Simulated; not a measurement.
Species: Tb VIII. Configuration: [Kr] 4d10 4f7 5s2 5p3.

Method: scalar-relativistic Kohn-Sham, exchange-only LDA, spin-polarised, spherical densities, point nucleus; open shells are filled with parallel spins first (spin-orbit coupling, left out, can overturn this in heavy ions); computed with a radial shooting solver on a logarithmic mesh with Libxc functionals.

Energy parts (hartree):
part                   energy
total             -11682.5330
kinetic            12578.1059
electron-nucleus  -28343.3602
Hartree             4321.6006
exchange            -238.8793

Orbitals (lengths in bohr, moments of r in powers of bohr; r(max) is where P^2 peaks):
1s up: occ. 1; eigenvalue (hartree) -1907.977; r(max) 0.01365
1s down: occ. 1; eigenvalue (hartree) -1907.966; r(max) 0.01365
2s up: occ. 1; eigenvalue (hartree) -319.5563; r(max) 0.07756
2s down: occ. 1; eigenvalue (hartree) -319.5452; r(max) 0.07756
2p up: occ. 3; eigenvalue (hartree) -284.4994; r(max) 0.06281
2p down: occ. 3; eigenvalue (hartree) -284.4870; r(max) 0.06281
3s up: occ. 1; eigenvalue (hartree) -73.95894; r(max) 0.2200
3s down: occ. 1; eigenvalue (hartree) -73.82622; r(max) 0.2199
3p up: occ. 3; eigenvalue (hartree) -63.14823; r(max) 0.2160
3p down: occ. 3; eigenvalue (hartree) -63.01557; r(max) 0.2159
3d up: occ. 5; eigenvalue (hartree) -49.01864; r(max) 0.1764
3d down: occ. 5; eigenvalue (hartree) -48.91363; r(max) 0.1763
4s up: occ. 1; eigenvalue (hartree) -17.82708; r(max) 0.5043
4s down: occ. 1; eigenvalue (hartree) -17.53889; r(max) 0.5041
4p up: occ. 3; eigenvalue (hartree) -14.25239; r(max) 0.5263
4p down: occ. 3; eigenvalue (hartree) -13.96495; r(max) 0.5261
4d up: occ. 5; eigenvalue (hartree) -9.34117; r(max) 0.5449
4d down: occ. 5; eigenvalue (hartree) -9.05188; r(max) 0.5446
4f up: occ. 7; eigenvalue (hartree) -3.95413; r(max) 0.5397
4f down: occ. 0; eigenvalue (hartree) -3.65417; r(max) 0.5396
5s up: occ. 1; eigenvalue (hartree) -5.24865; r(max) 1.133
5s down: occ. 1; eigenvalue (hartree) -4.95150; r(max) 1.135
5p up: occ. 3; eigenvalue (hartree) -4.25146; r(max) 1.249
5p down: occ. 0; eigenvalue (hartree) -3.97168; r(max) 1.257
5d up: occ. 0; eigenvalue (hartree) -2.92609; r(max) 1.495
5d down: occ. 0; eigenvalue (hartree) -2.69448; r(max) 1.529
6s up: occ. 0; eigenvalue (hartree) -2.35355; r(max) 2.312
6s down: occ. 0; eigenvalue (hartree) -2.23374; r(max) 2.377

The highest occupied level is 4f up at -107.60 eV. The configuration is held as typed, so some empty levels lie below it. For comparison, the ionisation energy in NIST's Atomic Spectra Database is 125 eV (theoretical). In exact Kohn-Sham theory the highest level is minus the ionisation energy, but local and semilocal functionals leave it too shallow, through self-interaction and a potential that decays too fast; potentials with the right tail come closer.

Timing: the run behind this needed 0.24 s of wall time on one thread (processor not recorded).
